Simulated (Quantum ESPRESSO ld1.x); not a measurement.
The run below uses ld1.x (Quantum ESPRESSO 7.5).

```
 &input
    atom='No',
    iswitch=1,
    rel=2,
    dft='EV93',
    config='[Xe] 4f14 5d10 5f12 6p6 6f2 6s0 6d0 7p0 7f0',
    rel_dist='average',
    verbosity='high',
    lsmall=.true.,
    prefix='ld1',
    max_out_wfc=37,
    file_charge='ld1.rho',
 /
```

It prints (banner and zero overlaps left out):

```
     Program LD1 v.7.5 starts

     --------------------------- All-electron run ----------------------------

     dirac relativistic calculation

     atomic number is102.00
     dft =EV93   lsd =0 sic =0 latt =0  beta=0.20 tr2=1.0E-14
     Exchange-correlation= EV93
                           (   1   4  25   0   0   0   0)
     mesh =2155 r(mesh) = 100.18587 a.u. xmin = -8.00 dx = 0.00800
     1 Ry =  13.60569312 eV, c = 137.03599908

     n l j   nl                  e(Ry)          e(Ha)          e(eV)
     Spin orbit split results
     1 0 0.5 1S 1( 2.00)  -11030.613334138   -5515.306667069-150079.1399827
     2 0 0.5 2S 1( 2.00)   -2149.808227103   -1074.904113551 -29249.6310112
     2 1 0.5 2P 1( 2.00)   -2077.203050396   -1038.601525198 -28261.7872578
     2 1 1.5 2P 1( 4.00)   -1599.742006516    -799.871003258 -21765.5988166
     3 0 0.5 3S 1( 2.00)    -563.272595584    -281.636297792  -7663.7140801
     3 1 0.5 3P 1( 2.00)    -530.793962412    -265.396981206  -7221.8197641
     3 1 1.5 3P 1( 4.00)    -417.797616350    -208.898808175  -5684.4261556
     4 0 0.5 4S 1( 2.00)    -155.255667665     -77.627833832  -2112.3609699
     4 1 0.5 4P 1( 2.00)    -140.289276488     -70.144638244  -1908.7328443
     4 1 1.5 4P 1( 4.00)    -109.337879162     -54.668939581  -1487.6176306
     3 2 1.5 3D 1( 4.00)    -369.605136372    -184.802568186  -5028.7340622
     3 2 2.5 3D 1( 6.00)    -348.300424722    -174.150212361  -4738.8686934
     5 0 0.5 5S 1( 2.00)     -39.695695518     -19.847847759   -540.0874515
     5 1 0.5 5P 1( 2.00)     -33.490194908     -16.745097454   -455.6573145
     5 1 1.5 5P 1( 4.00)     -25.361737402     -12.680868701   -345.0640162
     4 2 1.5 4D 1( 4.00)     -86.582071114     -43.291035557  -1178.0090895
     4 2 2.5 4D 1( 6.00)     -81.165616687     -40.582808344  -1104.3144728
     4 3 2.5 4F 1( 6.00)     -51.184948367     -25.592474184   -696.4067000
     4 3 3.5 4F 1( 8.00)     -49.662140479     -24.831070239   -675.6878432
     5 2 1.5 5D 1( 4.00)     -16.473787581      -8.236893790   -224.1372984
     5 2 2.5 5D 1( 6.00)     -15.272796715      -7.636398357   -207.7969852
     5 3 2.5 5F 1( 5.14)      -5.315890598      -2.657945299    -72.3263762
     5 3 3.5 5F 1( 6.86)      -5.115586709      -2.557793355    -69.6011029
     6 1 0.5 6P 1( 2.00)      -7.277792382      -3.638896191    -99.0194098
     6 1 1.5 6P 1( 4.00)      -5.749731077      -2.874865539    -78.2290766
     6 3 2.5 6F 1( 0.86)      -1.506698348      -0.753349174    -20.4996754
     6 3 3.5 6F 1( 1.14)      -1.493643680      -0.746821840    -20.3220575
     6 0 0.5 6S 1( 0.00)      -9.267869984      -4.633934992   -126.0957949
     6 2 1.5 6D 1( 0.00)      -3.406451184      -1.703225592    -46.3471295
     6 2 2.5 6D 1( 0.00)      -3.254024009      -1.627012005    -44.2732521
     7 1 0.5 7P 1( 0.00)      -2.510596829      -1.255298415    -34.1584100
     7 1 1.5 7P 1( 0.00)      -2.195942135      -1.097971068    -29.8773148
     7 3 2.5 7F 1( 0.00)      -0.900541185      -0.450270592    -12.2524870
     7 3 3.5 7F 1( 0.00)      -0.894221143      -0.447110571    -12.1664985
     Averaged results
     1 0     1S 1( 2.00)  -11030.613334138   -5515.306667069-150079.1399827
     2 0     2S 1( 2.00)   -2149.808227103   -1074.904113551 -29249.6310112
     2 1     2P 1( 6.00)   -1758.895687809    -879.447843905 -23930.9949637
     3 0     3S 1( 2.00)    -563.272595584    -281.636297792  -7663.7140801
     3 1     3P 1( 6.00)    -455.463065037    -227.731532519  -6196.8906918
     4 0     4S 1( 2.00)    -155.255667665     -77.627833832  -2112.3609699
     4 1     4P 1( 6.00)    -119.655011604     -59.827505802  -1627.9893685
     3 2     3D 1(10.00)    -356.822309382    -178.411154691  -4854.8148409
     5 0     5S 1( 2.00)     -39.695695518     -19.847847759   -540.0874515
     5 1     5P 1( 6.00)     -28.071223237     -14.035611619   -381.9284489
     4 2     4D 1(10.00)     -83.332198458     -41.666099229  -1133.7923195
     4 3     4F 1(14.00)     -50.314772431     -25.157386215   -684.5673532
     5 2     5D 1(10.00)     -15.753193061      -7.876596531   -214.3331105
     5 3     5F 1(12.00)      -5.201431233      -2.600715617    -70.7690772
     6 1     6P 1( 6.00)      -6.259084846      -3.129542423    -85.1591876
     6 3     6F 1( 2.00)      -1.499238538      -0.749619269    -20.3981795
     6 0     6S 1( 0.00)      -9.267869984      -4.633934992   -126.0957949
     6 2     6D 1( 0.00)      -3.314994879      -1.657497440    -45.1028030
     7 1     7P 1( 0.00)      -2.300827033      -1.150413517    -31.3043465
     7 3     7F 1( 0.00)      -0.896929732      -0.448464866    -12.2033507

     final scf error:  3.6E-15 reached in  42 iterations

     Etot =  -73612.690711 Ry,  -36806.345355 Ha,-1001551.679771 eV

     Ekin =   97065.643486 Ry,   48532.821743 Ha, 1320645.358055 eV
     Encl = -196050.897293 Ry,  -98025.448647 Ha,-2667408.345061 eV
     Eh   =   26545.357055 Ry,   13272.678528 Ha,  361167.981935 eV
     Exc  =   -1172.793959 Ry,    -586.396979 Ha,  -15956.674699 eV

     normalization and overlap integrals

     s(1S/1S) =  1.000000  <r> =   0.0116  <r2> =    0.0002  r(max) =   0.0066
     LC norm =  0.83594680 + SC norm =  0.16405320 =  1.00000000
     s(2S/2S) =  1.000000  <r> =   0.0477  <r2> =    0.0028  r(max) =   0.0407
     LC norm =  0.96050555 + SC norm =  0.03949445 =  1.00000000
     s(2P/2P) =  1.000000  <r> =   0.0380  <r2> =    0.0019  r(max) =   0.0291
     LC norm =  0.96041613 + SC norm =  0.03958387 =  1.00000000
     s(2P/2P) =  1.000000  <r> =   0.0497  <r2> =    0.0030  r(max) =   0.0388
     LC norm =  0.96819942 + SC norm =  0.03180058 =  1.00000000
     s(3S/3S) =  1.000000  <r> =   0.1250  <r2> =    0.0181  r(max) =   0.1161
     LC norm =  0.98626624 + SC norm =  0.01373376 =  1.00000000
     s(3P/3P) =  1.000000  <r> =   0.1168  <r2> =    0.0161  r(max) =   0.1072
     LC norm =  0.98632501 + SC norm =  0.01367499 =  1.00000000
     s(3P/3P) =  1.000000  <r> =   0.1377  <r2> =    0.0221  r(max) =   0.1278
     LC norm =  0.98862976 + SC norm =  0.01137024 =  1.00000000
     s(4S/4S) =  1.000000  <r> =   0.2695  <r2> =    0.0822  r(max) =   0.2585
     LC norm =  0.99481868 + SC norm =  0.00518132 =  1.00000000
     s(4P/4P) =  1.000000  <r> =   0.2665  <r2> =    0.0810  r(max) =   0.2544
     LC norm =  0.99493303 + SC norm =  0.00506697 =  1.00000000
     s(4P/4P) =  1.000000  <r> =   0.3059  <r2> =    0.1063  r(max) =   0.2914
     LC norm =  0.99581358 + SC norm =  0.00418642 =  1.00000000
     s(3D/3D) =  1.000000  <r> =   0.1180  <r2> =    0.0164  r(max) =   0.0982
     LC norm =  0.98873168 + SC norm =  0.01126832 =  1.00000000
     s(3D/3D) =  1.000000  <r> =   0.1240  <r2> =    0.0179  r(max) =   0.1022
     LC norm =  0.98926199 + SC norm =  0.01073801 =  1.00000000
     s(5S/5S) =  1.000000  <r> =   0.5455  <r2> =    0.3329  r(max) =   0.5226
     LC norm =  0.99817822 + SC norm =  0.00182178 =  1.00000000
     s(5P/5P) =  1.000000  <r> =   0.5612  <r2> =    0.3539  r(max) =   0.5353
     LC norm =  0.99828928 + SC norm =  0.00171072 =  1.00000000
     s(5P/5P) =  1.000000  <r> =   0.6427  <r2> =    0.4636  r(max) =   0.6084
     LC norm =  0.99862674 + SC norm =  0.00137326 =  1.00000000
     s(4D/4D) =  1.000000  <r> =   0.2990  <r2> =    0.1030  r(max) =   0.2778
     LC norm =  0.99603567 + SC norm =  0.00396433 =  1.00000000
     s(4D/4D) =  1.000000  <r> =   0.3102  <r2> =    0.1106  r(max) =   0.2891
     LC norm =  0.99623395 + SC norm =  0.00376605 =  1.00000000
     s(4F/4F) =  1.000000  <r> =   0.2920  <r2> =    0.0989  r(max) =   0.2405
     LC norm =  0.99657999 + SC norm =  0.00342001 =  1.00000000
     s(4F/4F) =  1.000000  <r> =   0.2973  <r2> =    0.1024  r(max) =   0.2444
     LC norm =  0.99666228 + SC norm =  0.00333772 =  1.00000000
     s(5D/5D) =  1.000000  <r> =   0.6970  <r2> =    0.5510  r(max) =   0.6434
     LC norm =  0.99884740 + SC norm =  0.00115260 =  1.00000000
     s(5D/5D) =  1.000000  <r> =   0.7237  <r2> =    0.5939  r(max) =   0.6643
     LC norm =  0.99891923 + SC norm =  0.00108077 =  1.00000000
     s(5F/5F) =  1.000000  <r> =   0.9307  <r2> =    1.0190  r(max) =   0.7672
     LC norm =  0.99933709 + SC norm =  0.00066291 =  1.00000000
     s(5F/5F) =  1.000000  <r> =   0.9520  <r2> =    1.0669  r(max) =   0.7796
     LC norm =  0.99936361 + SC norm =  0.00063639 =  1.00000000
     s(6P/6P) =  1.000000  <r> =   1.2573  <r2> =    1.7653  r(max) =   1.1538
     LC norm =  0.99958993 + SC norm =  0.00041007 =  1.00000000
     s(6P/6P) =  1.000000  <r> =   1.4624  <r2> =    2.3850  r(max) =   1.3432
     LC norm =  0.99969373 + SC norm =  0.00030627 =  1.00000000
     s(6F/6F) =  1.000000  <r> =   3.3206  <r2> =   12.4233  r(max) =   2.9418
     LC norm =  0.99993796 + SC norm =  0.00006204 =  1.00000000
     s(6F/6F) =  1.000000  <r> =   3.3622  <r2> =   12.7291  r(max) =   2.9893
     LC norm =  0.99993872 + SC norm =  0.00006128 =  1.00000000
     s(6S/6S) =  1.000000  <r> =   1.1573  <r2> =    1.4907  r(max) =   1.0822
     LC norm =  0.99951390 + SC norm =  0.00048610 =  1.00000000
     s(6D/6D) =  1.000000  <r> =   1.8460  <r2> =    3.8350  r(max) =   1.6275
     LC norm =  0.99980944 + SC norm =  0.00019056 =  1.00000000
     s(6D/6D) =  1.000000  <r> =   1.9197  <r2> =    4.1448  r(max) =   1.6939
     LC norm =  0.99982286 + SC norm =  0.00017714 =  1.00000000
     s(7P/7P) =  1.000000  <r> =   2.7998  <r2> =    8.6857  r(max) =   2.6301
     LC norm =  0.99990396 + SC norm =  0.00009604 =  1.00000000
     s(7P/7P) =  1.000000  <r> =   3.1589  <r2> =   11.0472  r(max) =   3.0133
     LC norm =  0.99992158 + SC norm =  0.00007842 =  1.00000000
     s(7F/7F) =  1.000000  <r> =   6.0172  <r2> =   40.7352  r(max) =   6.2403
     LC norm =  0.99996792 + SC norm =  0.00003208 =  1.00000000
     s(7F/7F) =  1.000000  <r> =   6.0514  <r2> =   41.2112  r(max) =   6.2904
     LC norm =  0.99996796 + SC norm =  0.00003204 =  1.00000000

     LC charge = 97.02022256 + SC charge =  0.97977744 = 98.00000000

     ------------------------ End of All-electron run ------------------------
```

Run on one thread of a shared host, so times are rough (Intel(R) Xeon(R) Processor @ 2.60GHz): 1.2 s of CPU time, 1.2 s wall, 42 iterations on 2155 mesh points.
